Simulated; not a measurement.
Valence configurations of neutral plutonium (all share [Rn]). Method: scalar-relativistic Kohn-Sham, PBEsol, spin-polarised, spherical densities, point nucleus; open shells are filled with parallel spins first (spin-orbit coupling, left out, can overturn this in heavy ions); computed with a radial shooting solver on a logarithmic mesh with Libxc functionals. Order these by energy: 5f5 6d1 7s2; 5f6 7s1 7p1; 5f6.5 6d0.5 7p1; 5f5.5 7s2 7p0.5; 5f6 6d1 7s1; 5f5 7s2 7p1; 5f6 6d1 7p1; 5f6 7s2; 5f7 7s1; 5f5.5 6d0.5 7s2.

Answer. From the lowest, in eV above it: 5f6 7s2 0.000; 5f5.5 6d0.5 7s2 0.953; 5f6 6d1 7s1 1.507; 5f5.5 7s2 7p0.5 1.536; 5f7 7s1 1.560; 5f6 7s1 7p1 2.200; 5f5 6d1 7s2 2.460; 5f6.5 6d0.5 7p1 4.198; 5f5 7s2 7p1 4.223; 5f6 6d1 7p1 4.568. NIST lists [Rn] 5f6 7s2 as the ground configuration; this level of theory agrees among the configurations tried. The energies are those of spherical high-spin densities, not of single terms.

Timing: 10 timed runs behind this needed 0.51 to 2.7 s of wall time each (median 0.52 s), on one thread (processor not recorded).
